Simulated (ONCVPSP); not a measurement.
**PBE ONCV dataset for hafnium, scalar-relativistic all-electron reference.**

- Element: hafnium
- Generator: ONCVPSP 4.0.1
- Type: optimised norm-conserving Vanderbilt (ONCV)
- Functional: PBE
- Relativity: scalar-relativistic
- Frozen core: [Kr] 4d10
- Valence charge: 26
- Reference configuration: 4f14 5s2 5p6 5d2 6s1.5 6p0.5
- Partial waves: 5s+6s: rc 1.90 bohr, ncon 3, nbas 6, qcut 5.3 1/bohr, 2 projectors; 5p+6p: rc 2.60 bohr, ncon 3, nbas 7, qcut 5.8 1/bohr, 2 projectors; 5d: rc 2.85 bohr, ncon 4, nbas 9, qcut 5 1/bohr, 3 projectors, debl 1 Ha; 4f: rc 1.10 bohr, ncon 5, nbas 9, qcut 18.3 1/bohr, local
- Local potential: the f channel
- Core correction: none

All-electron outer shells of the reference configuration (PBE, scalar-relativistic, ld1.x):

```json
{"shell": "4p", "level (eV)": "-379.83", "outermost node (bohr)": "0.25", "outermost maximum (bohr)": "0.46"}
{"shell": "4d", "level (eV)": "-207.42", "outermost node (bohr)": "0.23", "outermost maximum (bohr)": "0.47"}
{"shell": "5s", "level (eV)": "-67.77", "outermost node (bohr)": "0.55", "outermost maximum (bohr)": "1.01"}
{"shell": "5p", "level (eV)": "-36.32", "outermost node (bohr)": "0.60", "outermost maximum (bohr)": "1.16"}
{"shell": "4f", "level (eV)": "-17.58", "outermost node (bohr)": "–", "outermost maximum (bohr)": "0.45"}
{"shell": "6s", "level (eV)": "-5.58", "outermost node (bohr)": "1.37", "outermost maximum (bohr)": "2.89"}
{"shell": "5d", "level (eV)": "-3.30", "outermost node (bohr)": "0.67", "outermost maximum (bohr)": "1.69"}
{"shell": "6p", "level (eV)": "-1.75", "outermost node (bohr)": "1.66", "outermost maximum (bohr)": "4.00"}
```

**Question.** Does the generator finish with these settings?

**Answer.** Yes, a potential is produced and its reference levels are reproduced.

**Question.** Estimate the cutoffs (Ha) at which the residual kinetic energy of the hardest occupied pseudo-wave falls to 1 and 0.1 mHa per electron.

**Answer.** 136 Ha and 148 Ha.

**Question.** Does the potential have ghost states?

**Answer.** Ghosts flagged at negative energy: s at -602.4 eV, p at -232.9 eV, d at -95.0 eV; no localised positive-energy state flagged. A true bound ghost makes a file unfit for plane-wave use.

**Question.** Which valence shell sets the plane-wave cutoff?

**Answer.** 4f: 136 Ha for 1 mHa per electron, against 10 Ha for 5p.

**Question.** Tests: 4f14 5s2 5p6 5d2 6s2 6p0; 4f14 5s2 5p6 5d2 6s1 6p0; 4f14 5s2 5p6 5d2 6s0 6p0; 4f14 5s2 5p6 5d3 6s1 6p0. Which has the largest error in its energy relative to the reference configuration, and how large is it?

**Answer.** 4f14 5s2 5p6 5d2 6s0 6p0, with -13 meV (all-electron minus pseudo) on +20.27 eV.

Run time: the ONCVPSP run behind this took 10 s on one thread (processor not recorded).
